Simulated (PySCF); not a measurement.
**TDDFT excited states: C7H6**

C7H6.
SMILES: `C#CC1=CC=CC1`

Method: TDDFT wB97X-D/def2-SVPD, vertical, gas phase, core orbitals frozen in the response in PySCF 2.14.0, density-fitted response routines. Isolated species at its GFN2-xTB geometry, gas phase.

Q: What does the calculation give for the low-lying excited states?

A: 

| state | E (eV) | ν̃ (cm⁻¹) | f | symmetry | main configurations (H = HOMO, L = LUMO) |
| --- | --- | --- | --- | --- | --- |
| S1 | 4.49 | 36230 | 0.264 | A′ | H→L (96%) |
| S2 | 5.38 | 43360 | 0.0000 | – | H-1→L (91%) |
| S3 | 5.98 | 48220 | 0.0000 | – | H→L+3 (52%), H→L+2 (28%) |
| S4 | 6.35 | 51180 | 0.0095 | A″ | H→L+1 (91%) |
| S5 | 6.52 | 52620 | 0.0053 | A′ | H→L+4 (50%), H-2→L (41%) |
| S6 | 6.58 | 53080 | 0.045 | A′ | H-2→L (39%), H→L+4 (20%), H-1→L+3 (14%) |
| S7 | 7.11 | 57380 | 0.0007 | – | H→L+2 (54%), H→L+3 (28%) |
| S8 | 7.47 | 60220 | 0.0025 | A″ | H→L+5 (84%) |

Triplets, Tamm–Dancoff:

```csv
state,E (eV),λ (nm),"main configurations (H = HOMO, L = LUMO)"
T1,2.67,463.6,H→L (94%)
T2,4.65,266.4,"H-2→L (48%), H→L+4 (43%)"
T3,5.13,241.9,H-1→L (82%)
```

The lowest singlet comes at 276 nm (433 kJ/mol) in the ultraviolet; it is strong; its leading configuration is HOMO→LUMO (96%). The lowest level is also the most intense of those listed (f = 0.264). Löwdin shares by element: HOMO carbon 68% or more (atoms not listed hold the other 32%); LUMO carbon 61% or more (atoms not listed hold the other 39%). Orbital energies (eV): HOMO-3 -11.37, HOMO-2 -10.44, HOMO-1 -9.79, HOMO -7.93, LUMO 0.43, LUMO+1 2.41, LUMO+2 2.93. The listed states span 2.97 eV, and the widest gap between neighbours is 0.88 eV (S1 to S2). Weighted by f, the mean energy of these states is 4.90 eV. Symmetry labels in Cs follow from the direction of the transition dipole and are given only for states with f of 0.002 or more. Singlets were solved by full linear response, triplets in the Tamm–Dancoff approximation.

On Arm Neoverse V2, one thread (shared host), this took 27 s.
